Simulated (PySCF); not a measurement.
Static response to an electric field

Species: 3-methylcyclohexanone, C7H12O.
Cartesian coordinates in Å at the GFN2-xTB level; atoms count from 1:
```xyz
20
C7H12O angstrom
C     -2.3313   -0.2784    0.3114
C     -0.9408    0.2216   -0.0688
C     -0.1705   -0.8332   -0.8616
C      1.2090   -0.3141   -1.2505
C      2.0153    0.0646   -0.0059
C      1.2466    1.0630    0.8280
O      1.6980    2.1275    1.1668
C     -0.1467    0.6054    1.1872
H     -2.2587   -1.1707    0.9300
H     -2.9022   -0.5247   -0.5810
H     -2.8750    0.4827    0.8661
H     -1.0499    1.1165   -0.6918
H     -0.0673   -1.7382   -0.2573
H     -0.7314   -1.0948   -1.7612
H      1.7509   -1.0736   -1.8174
H      1.1014    0.5658   -1.8893
H      2.9814    0.4885   -0.2827
H      2.1879   -0.8276    0.6012
H     -0.0642   -0.2685    1.8385
H     -0.6576    1.3989    1.7352
```

Level: PBE0/def2-SVPD (PySCF), static field, nuclei fixed, core orbitals frozen in the response. The polarisability tensor in these axes (au):

```
x   90.96  5.85 -1.69
y    5.85 80.14  7.92
z   -1.69  7.92 77.42
```

Problem. Diagonalise the tensor; give its mean and Δα, where Δα² is half the sum of the squared differences of the eigenvalues.

Solution. Principal values 69.52, 85.28 and 93.73 au; mean 82.84 au = 12.28 Å³ = 13.66 × 10⁻⁴⁰ C²·m²/J; Δα = 21.29 au (26 % of the mean).

Problem. What is the dipole moment, and where does it point?

Solution. (-1.43, -2.85, -1.24) D, 3.42 D in size, pointing from the negative to the positive side. Measured along this direction, the outermost atoms are O7 at the negative end and H10 and H14 at the positive end.

Problem. Molar refractivity from α?

Solution. Lorentz–Lorenz: R = (4π/3)N_A α = 2.5225 cm³/(mol·Å³) × 12.28 Å³ = 31.0 cm³/mol, in the limit of long wavelengths.

Problem. Refractivity n − 1 of an ideal gas of it at 298.15 K and 1 atm, from the electronic α?

Solution. N = p/kT = 2.4615 × 10¹⁹ cm⁻³, so n − 1 = 2π × N × 12.28 × 10⁻²⁴ cm³ = 1899 × 10⁻⁶ at long wavelengths.

Problem. Along which axes do the principal values lie, and how far do the nuclei extend along each?

Solution. Largest value along (0.88, 0.45, 0.13), where the nuclei span 5.68 Å; middle along (-0.41, 0.60, 0.69), 4.91 Å; least along (0.24, -0.66, 0.71), 2.97 Å. The response follows the extents in order.

Problem. In a dilute gas of rigid molecules at 350 K, how does the orientational term μ²/3kT compare with the electronic polarisability?

Solution. In Gaussian units μ²/3kT = 80.56 Å³ against 12.28 Å³, a ratio of 6.56; the Debye molar polarisation (4π/3)N_A(α + μ²/3kT) is 234.2 cm³/mol, leaving out the vibrational part.

Geometry: GFN2-xTB, one conformer, isolated molecule.

These values come from a run that also computed excited states. Hardware: an Arm Neoverse N1 with one thread, shared host with 64 logical CPUs at a one-minute load of 48. Cost: 88 s of wall time, 0.98 GiB resident at most.
